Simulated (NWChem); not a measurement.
System: BNH6O; SMILES of its parts BO.N

Excerpt of the output:

```
             Northwest Computational Chemistry Package (NWChem) 7.3.0
             --------------------------------------------------------

                             Geometry "geometry" -> ""
                             -------------------------

 Output coordinates in angstroms (scale by  1.889725989 to convert to a.u.)

  No.       Tag          Charge          X              Y              Z
 ---- ---------------- ---------- -------------- -------------- --------------
    1 B                    5.0000    -0.60596000     0.24795300    -0.00358600
    2 H                    1.0000    -1.27208500     0.17906300     1.02979400
    3 H                    1.0000    -1.27853600     0.18396800    -1.03666000
    4 O                    8.0000     0.42650200     1.23236200     0.03179200
    5 H                    1.0000     0.50809400     1.67341600    -0.81483400
    6 N                    7.0000     0.19134200    -1.23608500     0.02966400
    7 H                    1.0000     0.77621400    -1.37357100    -0.79579400
    8 H                    1.0000    -0.46586600    -2.01357500     0.09931900
    9 H                    1.0000     0.80210200    -1.25393700     0.84777200

 Effective nuclear repulsion energy (a.u.)      78.0849163922

                              NWChem Property Module
                              ----------------------

  itol2e modified to match energy
  convergence criterion.

                                 NWChem DFT Module
                                 -----------------

 Summary of "ao basis" -> "ao basis" (spherical)
 ------------------------------------------------------------------------------
       Tag                 Description            Shells   Functions and Types
 ---------------- ------------------------------  ------  ---------------------
 B                          pcsseg-1                 7       17   3s3p1d
 H                          pcsseg-1                 3        5   2s1p
 O                          pcsseg-1                 7       17   3s3p1d
 N                          pcsseg-1                 7       17   3s3p1d

  itol2e modified to match energy
  convergence criterion.

            General Information
            -------------------
          SCF calculation type: DFT
          Wavefunction type:  closed shell.
          No. of atoms     :     9
          No. of electrons :    26
           Alpha electrons :    13
            Beta electrons :    13
          Charge           :     0
          Spin multiplicity:     1
          Use of symmetry is: off; symmetry adaption is: off
          Maximum number of iterations: 150
          AO basis - number of functions:    81
                     number of shells:    39
          Convergence on energy requested:  1.00D-07
          Convergence on density requested:  1.00D-05
          Convergence on gradient requested:  5.00D-04

              XC Information
              --------------
                        Slater Exchange Functional  1.000 local
                      VWN V Correlation Functional  1.000 local

             Grid Information
             ----------------
          Grid used for XC integration:  fine
          Radial quadrature: Mura-Knowles
          Angular quadrature: Lebedev.
          Tag              B.-S. Rad. Rad. Pts. Rad. Cut. Ang. Pts.
          ---              ---------- --------- --------- ---------
          B                   0.85       70           9.0       590
          H                   0.35       60          11.0       590
          O                   0.60       70          10.0       590
          N                   0.65       70          10.0       590
          Grid pruning is: on
          Number of quadrature shells:   570
          Spatial weights used:  Erf1

      Superposition of Atomic Density Guess
      -------------------------------------

 Sum of atomic energies:        -156.54682918

      Non-variational initial energy
      ------------------------------

 Total energy =    -157.989495
 1-e energy   =    -365.975449
 2-e energy   =     129.901038
 HOMO         =      -0.350315
 LUMO         =       0.056678

   convergence    iter        energy       DeltaE   RMS-Dens  Diis-err
 ---------------- ----- ----------------- --------- --------- ---------
 d= 0,ls=0.0,diis     1   -157.0641958383 -2.35D+02  2.45D-02  9.98D-01
 d= 0,ls=0.0,diis     2   -156.9080193338  1.56D-01  2.03D-02  2.45D+00
 d= 0,ls=0.0,diis     3   -157.1342322064 -2.26D-01  2.96D-03  1.87D-01
 d= 0,ls=0.0,diis     4   -157.1498455870 -1.56D-02  7.21D-04  5.22D-03
 d= 0,ls=0.0,diis     5   -157.1501346908 -2.89D-04  3.17D-04  2.60D-03
  Resetting Diis
 d= 0,ls=0.0,diis     6   -157.1503936254 -2.59D-04  6.71D-05  6.09D-05
 d= 0,ls=0.0,diis     7   -157.1503998701 -6.24D-06  3.84D-05  3.77D-06
 d= 0,ls=0.0,diis     8   -157.1503993958  4.74D-07  2.24D-05  8.82D-06
 d= 0,ls=0.0,diis     9   -157.1504003302 -9.34D-07  5.45D-06  3.60D-07
 d= 0,ls=0.0,diis    10   -157.1504003632 -3.30D-08  1.03D-06  9.51D-09

         Total DFT energy =     -157.150400363227
      One electron energy =     -369.570629095912
           Coulomb energy =      154.806012641915
    Exchange-Corr. energy =      -20.470700301426
 Nuclear repulsion energy =       78.084916392196

 Numeric. integr. density =       26.000000960625

                       DFT Final Molecular Orbital Analysis
                       ------------------------------------

 Vector   11  Occ=2.000000D+00  E=-2.875332D-01
              MO Center= -2.8D-01,  7.1D-01,  3.2D-01, r^2= 1.9D+00
   Bfn.  Coefficient  Atom+Function         Bfn.  Coefficient  Atom+Function
  ----- ------------  ---------------      ----- ------------  ---------------
    18      0.267159  2 H  s                 35      0.248597  4 O  py
    38      0.226543  4 O  py                12      0.197605  1 B  pz
    36      0.181302  4 O  pz                 7     -0.175403  1 B  px
    39      0.163707  4 O  pz                 9      0.145175  1 B  pz
    32      0.135477  4 O  py                 4     -0.103096  1 B  px

 Vector   12  Occ=2.000000D+00  E=-2.260794D-01
              MO Center= -1.2D-01,  6.1D-01, -2.8D-01, r^2= 2.2D+00
   Bfn.  Coefficient  Atom+Function         Bfn.  Coefficient  Atom+Function
  ----- ------------  ---------------      ----- ------------  ---------------
    37      0.318460  4 O  px                34      0.306828  4 O  px
    23      0.287485  3 H  s                 24      0.216315  3 H  s
    52     -0.206633  6 N  s                 31      0.168972  4 O  px
    38     -0.142215  4 O  py                35     -0.140448  4 O  py
     9     -0.134602  1 B  pz                60     -0.131395  6 N  py

 Vector   13  Occ=2.000000D+00  E=-2.024552D-01
              MO Center= -3.6D-01,  6.2D-01,  2.3D-01, r^2= 2.3D+00
   Bfn.  Coefficient  Atom+Function         Bfn.  Coefficient  Atom+Function
  ----- ------------  ---------------      ----- ------------  ---------------
    18      0.302435  2 H  s                 19      0.284342  2 H  s
    38     -0.243589  4 O  py                35     -0.210743  4 O  py
    36     -0.210274  4 O  pz                39     -0.207383  4 O  pz
    24     -0.198688  3 H  s                  9      0.186767  1 B  pz
    23     -0.181787  3 H  s                 52     -0.146497  6 N  s

 Vector   14  Occ=0.000000D+00  E=-1.841606D-02
              MO Center=  4.0D-01, -1.6D+00, -7.5D-02, r^2= 4.1D+00
   Bfn.  Coefficient  Atom+Function         Bfn.  Coefficient  Atom+Function
  ----- ------------  ---------------      ----- ------------  ---------------
    52      1.005619  6 N  s                  3      0.725663  1 B  s
    68     -0.702162  7 H  s                 73     -0.684632  8 H  s
    78     -0.548708  9 H  s                 60     -0.274681  6 N  py
    24     -0.261021  3 H  s                 51      0.232254  6 N  s
    19     -0.199961  2 H  s                 46     -0.175409  5 H  s

[...]

          -----------------------------------------
          Chemical Shielding Tensors (GIAO, in ppm)
          -----------------------------------------

                                NWChem CPHF Module
                                ------------------

  scftype          =     RHF
  nclosed          =       13
  nopen            =        0
  variables        =      884
  # of vectors     =        3
  tolerance        = 0.10D-03
  level shift      = 0.00D+00
  max iterations   =       50
  max subspace     =       30

 SCF residual:    2.3652649203841950E-005

Iterative solution of linear equations
  No. of variables      884
  No. of equations        3
  Maximum subspace       30
        Iterations       50
       Convergence  1.0D-04

   iter   nsub   residual    time
   ----  ------  --------  ---------
     1      3    6.10D-06      32.1

      Atom:    1  B
        Diamagnetic
    191.6814      0.8421      1.7695
      0.8421    199.2000      0.8269
      1.7695      0.8269    184.6454

        Paramagnetic
    -85.4999      5.4207     -3.1120
      5.4207    -92.6700      1.2434
     -3.1120      1.2434    -98.6442

        Total Shielding Tensor
    106.1815      6.2627     -1.3425
      6.2627    106.5301      2.0702
     -1.3425      2.0702     86.0012

           isotropic =      99.5709
          anisotropy =      19.5923

          Principal Components and Axis System
                 1           2           3
              112.6324    100.4894     85.5909

      1         0.6942      0.7124      0.1034
      2         0.7195     -0.6825     -0.1284
      3         0.0209     -0.1635      0.9863

      Atom:    2  H
        Diamagnetic
     29.6167     -0.8274     -6.0864
     -0.8274     26.6227      0.3793
     -6.0864      0.3793     30.4405

        Paramagnetic
     -1.7165      0.3405      3.2377
      0.3405      1.3103     -0.2218
      3.2377     -0.2218     -4.5426

        Total Shielding Tensor
     27.9002     -0.4868     -2.8487
     -0.4868     27.9331      0.1575
     -2.8487      0.1575     25.8979

           isotropic =      27.2437
          anisotropy =       4.1829

          Principal Components and Axis System
                 1           2           3
               30.0323     27.8251     23.8737

      1         0.7979      0.1634      0.5802
      2        -0.2269      0.9732      0.0380
      3        -0.5584     -0.1620      0.8136

      Atom:    3  H
        Diamagnetic
     29.8651     -0.1848      6.1147
     -0.1848     26.6322     -0.2476
      6.1147     -0.2476     30.6229

        Paramagnetic
     -1.5874      0.2937     -3.5733
      0.2937      1.2470      0.1822
     -3.5733      0.1822     -4.9794

        Total Shielding Tensor
     28.2777      0.1088      2.5413
      0.1088     27.8792     -0.0654
      2.5413     -0.0654     25.6435

           isotropic =      27.2668
          anisotropy =       3.8369

          Principal Components and Axis System
                 1           2           3
               29.8248     27.8808     24.0949

      1         0.8544     -0.0105     -0.5196
      2         0.0304      0.9991      0.0297
      3         0.5188     -0.0412      0.8539

      Atom:    4  O
        Diamagnetic
    387.1847     14.3128     -2.8938
     14.3128    396.2826    -10.0809
     -2.8938    -10.0809    386.4796

        Paramagnetic
    -97.0861    -51.3146     23.4519
    -51.3146   -100.0761      9.6189
     23.4519      9.6189   -114.8391

        Total Shielding Tensor
    290.0986    -37.0019     20.5581
    -37.0019    296.2066     -0.4620
     20.5581     -0.4620    271.6405

           isotropic =     285.9819
          anisotropy =      71.5997

          Principal Components and Axis System
                 1           2           3
              333.7150    277.8229    246.4077

      1        -0.6907      0.2547      0.6768
      2         0.6843      0.5328      0.4978
      3        -0.2338      0.8070     -0.5423

      Atom:    5  H
        Diamagnetic
     23.9420      4.4431     -2.9843
      4.4431     31.7755    -10.4389
     -2.9843    -10.4389     36.8152

        Paramagnetic
      0.6328     -1.7566      1.8561
     -1.7566     -2.0812      2.3079
      1.8561      2.3079     -1.8594

        Total Shielding Tensor
     24.5748      2.6865     -1.1282
      2.6865     29.6943     -8.1310
     -1.1282     -8.1310     34.9558

           isotropic =      29.7416
          anisotropy =      17.2575

          Principal Components and Axis System
                 1           2           3
               41.2466     25.4962     22.4820

      1        -0.1490      0.7457     -0.6494
      2        -0.5921      0.4587      0.6626
      3         0.7920      0.4832      0.3732

      Atom:    6  N
        Diamagnetic
    314.5241      2.2431     -0.5755
      2.2431    315.6388      0.1786
     -0.5755      0.1786    315.3806

        Paramagnetic
   -108.1897      0.0187     -2.2941
      0.0187    -95.9668      0.5893
     -2.2941      0.5893   -132.2454

        Total Shielding Tensor
    206.3344      2.2618     -2.8696
      2.2618    219.6721      0.7679
     -2.8696      0.7679    183.1353

           isotropic =     203.0472
          anisotropy =      25.5004

          Principal Components and Axis System
                 1           2           3
              220.0475    206.3379    182.7564

      1         0.1611      0.9792      0.1234
      2         0.9869     -0.1588     -0.0282
      3         0.0080     -0.1264      0.9920

      Atom:    7  H
        Diamagnetic
     28.5475     -2.1096     -8.2965
     -2.1096     25.5866      2.8264
     -8.2965      2.8264     33.7033

        Paramagnetic
     -0.2004      0.1422      3.0897
      0.1422     -0.2698     -0.5936
      3.0897     -0.5936     -0.6506

        Total Shielding Tensor
     28.3471     -1.9675     -5.2067
     -1.9675     25.3168      2.2329
     -5.2067      2.2329     33.0527

           isotropic =      28.9055
          anisotropy =      12.3617

          Principal Components and Axis System
                 1           2           3
               37.1467     25.2584     24.3115

      1        -0.5336      0.6344      0.5593
      2         0.2417     -0.5193      0.8197
      3         0.8105      0.5726      0.1238

      Atom:    8  H
        Diamagnetic
     29.7810      8.5558     -0.9362
      8.5558     35.2988     -0.9920
     -0.9362     -0.9920     23.1038

        Paramagnetic
     -0.6694     -1.9455      0.3643
     -1.9455     -2.0654      0.1685
      0.3643      0.1685      0.6227

        Total Shielding Tensor
     29.1116      6.6103     -0.5719
      6.6103     33.2335     -0.8235
     -0.5719     -0.8235     23.7266

           isotropic =      28.6905
          anisotropy =      14.2135

          Principal Components and Axis System
                 1           2           3
               38.1662     24.2497     23.6558

      1         0.5911      0.8066      0.0039
      2         0.8036     -0.5893      0.0830
      3        -0.0692      0.0459      0.9965

      Atom:    9  H
        Diamagnetic
     28.7495     -1.3056      8.4162
     -1.3056     25.2074     -1.4664
      8.4162     -1.4664     33.3457

        Paramagnetic
     -0.5998      0.2331     -3.0579
      0.2331     -0.1084      0.4271
     -3.0579      0.4271     -0.5620

        Total Shielding Tensor
     28.1497     -1.0725      5.3583
     -1.0725     25.0990     -1.0393
      5.3583     -1.0393     32.7837

           isotropic =      28.6775
          anisotropy =      11.7205

          Principal Components and Axis System
                 1           2           3
               36.4911     25.1234     24.4179

      1         0.5476     -0.3975      0.7363
      2        -0.1270      0.8303      0.5427
      3         0.8270      0.3907     -0.4042
```

Level: LDA (Slater exchange, VWN5)/pcSseg-1, GIAO. Geometry: optimised at PBE0/def2-SVP. The printed shielding anisotropy is the first printed principal value minus the mean of the other two.

### Question
Which NWChem input produces such a log?

### Answer
One answer among several that fit: the input that was run:
```
start job
memory heap 200 mb stack 900 mb global 1100 mb
geometry units angstroms noautosym nocenter noautoz
  B     -0.605960     0.247953    -0.003586
  H     -1.272085     0.179063     1.029794
  H     -1.278536     0.183968    -1.036660
  O      0.426502     1.232362     0.031792
  H      0.508094     1.673416    -0.814834
  N      0.191342    -1.236085     0.029664
  H      0.776214    -1.373571    -0.795794
  H     -0.465866    -2.013575     0.099319
  H      0.802102    -1.253937     0.847772
end
basis spherical
  * library pcsseg-1
end
dft
  xc slater vwn_5
  iterations 150
end
property
  shielding
end
task dft property
```
